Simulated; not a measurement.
All-electron atom: Ir4+ in [Xe] 4f14 5d5. Calculated with a radial shooting solver on a logarithmic mesh with Libxc functionals: scalar-relativistic Kohn-Sham, BLYP, spin-unpolarised, spherical densities, finite nucleus; Fermi nuclear charge, rms radius 5.4032 fm.

Normalised radial functions P(r) = r R(r), r in bohr:

r,4d,4f
0.002171,0.0002,0.0000
0.002942,0.0004,0.0000
0.003956,0.0009,0.0000
0.005361,0.0021,0.0000
0.007208,0.0046,0.0000
0.009768,0.0101,0.0001
0.01324,0.0222,0.0003
0.0178,0.0465,0.0009
0.02412,0.0959,0.0027
0.03243,0.1846,0.0075
0.04395,0.3375,0.0203
0.05909,0.5530,0.0508
0.08009,0.8014,0.1209
0.1077,0.9436,0.2569
0.1459,0.7757,0.4967
0.1978,0.1381,0.8334
0.2659,-0.7777,1.1750
0.3604,-1.5009,1.3861
0.4845,-1.5537,1.3335
0.6566,-1.0423,1.0377
0.8828,-0.4676,0.6550
1.196,-0.1270,0.3175
1.609,-0.0202,0.1167
2.18,-0.0014,0.0283
2.955,0.0000,0.0041
3.972,0.0000,0.0003
5.384,0.0000,0.0000
7.238,0.0000,0.0000

4d: eigenvalue -338.15 eV, 1 radial node at r = 0.207 bohr, <r> = 0.478 bohr, 90 % of the charge inside 0.715 bohr. 4f: eigenvalue -109.35 eV, 0 radial nodes, <r> = 0.534 bohr, 90 % of the charge inside 0.866 bohr.

Cost: the calculation behind this took 0.14 s (wall time) on one thread (processor not recorded).
